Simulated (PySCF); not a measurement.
These compounds are isomers of formula C6H12Si.

A. `CCCC#CC[SiH3]`
B. SMILES C1CC1C1C[SiH2]C1
C. 1-(trimethylsilyl)propyne (SMILES CC#C[Si](C)(C)C)

Spectrum 1. 1H NMR (400 MHz, computed): δ 2.02 (s, 3H), 0.12 (s, 9H). 13C{1H} NMR (computed): δ 111.1 (C), 89.0 (C), 5.8 (CH3), 1.0 (CH3).

Spectrum 2. 1H NMR (400 MHz, computed): δ 3.98 (t, 3H), 2.28 (t, 2H), 1.83 (q, 2H), 1.45 (m, 2H), 1.17 (t, 3H). 13C{1H} NMR (computed): δ 86.3 (C), 84.5 (C), 26.8 (CH2), 23.4 (CH2), 15.3 (CH3), 0.1 (CH2).

Spectrum 3. 1H NMR (400 MHz, computed): δ 4.69 (m, 1H), 4.62 (m, 1H), 1.71 (m, 2H), 1.40 (m, 2H), 1.38 (m, 1H), 0.70 (m, 1H), 0.48 (m, 2H), 0.07 (m, 2H). 13C{1H} NMR (computed): δ 42.1 (CH), 26.1 (CH), 17.5 (CH2), 6.4 (CH2).

[PySCF: geometry: GFN2-xTB; GIAO PBE0/pcSseg-1 shieldings; fast rotation and ring inversion assumed for equivalent nuclei; no solvent; no relativistic terms; a single conformation]

Scale: 1H (31.72 ppm) and 13C (186.93 ppm) vs TMS (reference shieldings calculated alike). Where no couplings were computed, multiplicities follow the n + 1 count of equivalent neighbours, and m marks all less simple cases (inequivalent or close neighbours, rings, F or P nearby). Shifts are as computed. Against solution values, carbons near 30 ppm lie about +3 ppm off and those near 130 ppm about +5 ppm (rms about the fit 2.1 ppm; single classes can miss by 10 ppm). Of 1328 compounds with measured shifts, 309 miss one by over three times the rms of a fit or turn the order of signals round; such compounds aren't used in these exercises. Signals without a measured value on file couldn't be tested in this way; 1H shifts scatter by 0.2 ppm about their fit, and single ones miss by 0.5 ppm.

Task: Match each spectrum to its structure.

Result: 1–C, 2–A, 3–B.

- Spectrum 1 (C): 4 13C signals; δC 89.0 is an alkyne carbon; δC 5.8 is a propargylic methyl carbon.
- Spectrum 2 (A): 6 13C signals; δC 86.3 is an alkyne carbon; δC 84.5 is an alkyne carbon.
- Spectrum 3 (B): 4 13C signals; δC 42.1 is an sp3 CH in a ring; δC 26.1 is a three-membered-ring carbon.

Timing: 3 timed runs behind this (PBE0/pcSseg-1 NMR shielding; inputs of 19 atoms) took 23 s to 1.8 min of wall time each, on one thread of various Arm Neoverse and Intel Xeon processors. The hosts were shared with other jobs, which can slow a run.
